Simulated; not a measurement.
The gradient vanishes at this geometry of AlI3, reached from a start meant as AlI3.

```xyz
4

Al    -0.0221     0.2748     0.8740
I     -1.8724    -1.0988    -0.5714
I     -0.3205     1.7124    -1.4158
I      2.2150    -0.8884     1.1132
```
Charge 0, spin multiplicity 3.

### Question
Minimum or saddle, according to B3LYP (VWN5)/def2-TZVP with def2 ECPs, unrestricted?

### Answer
Minimum. Vibrational wavenumbers (cm⁻¹): 43, 59, 99, 177, 233, 336. At this level the state lies 250.2 kJ/mol above the end found at multiplicity 1. At this point <S²> = 2.01. Spin–orbit coupling is left out, which matters for heavy atoms.
